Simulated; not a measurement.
Input (B2GP-PLYP/def2-TZVPD):

Input:
```yaml
crystal:
  periodic: [false, false, false]
  atoms:
    - {symbol: Ag, position_ang: [-0.00000000, -0.00000000, -1.43375140]}
    - {symbol: I, position_ang: [0.00000000, 0.00000000, 1.27143992]}
basis:
  gaussian:
    orbitals: def2-TZVPD
hamiltonian:
  xc: {name: B2GP-PLYP}
total_charge: 1
magnetization: {spin_polarized: true, initial_magnetization: 1}
correlation: {electrons: outside_noble_gas}
```

Output:

```
Functional definition: B2GP-PLYP
integrals: 0.07 GiB planned
921 factors; integrals over basis functions are off by at most 3.1e-4 eV
mean field: 0.55 GiB planned
mean field evaluation 1: about -12065.3317 eV, gradient 4.8e1 eV
mean field evaluation 2: about -12065.4350 eV, gradient 4.8e1 eV
mean field evaluation 4: about -12072.4294 eV, gradient 5.6e0 eV
mean field evaluation 8: about -12072.7048 eV, gradient 6.1e-1 eV
mean field evaluation 16: about -12072.7118 eV, gradient 7.7e-4 eV
mean field evaluation 32: about -12066.8391 eV, gradient 2.2e1 eV
mean field -12072.71177385 eV, -443.6639745109 hartree, gradient 9.6e-6 eV, S^2 0.756116; 2 other end points of the search recorded, 0 dependent functions left out
13 core orbitals not correlated
reference -12072.71186092 eV, -443.6639777109 hartree; 9, 8 occupied and 77, 78 virtual orbitals, 921 factors
second order -11.98453381 eV of doubles, -0.00000000 eV of singles
Total energy: -12077.02629309 eV, -443.8225301688 hartree
```

The spin state was set by rule; other spins were not relaxed.
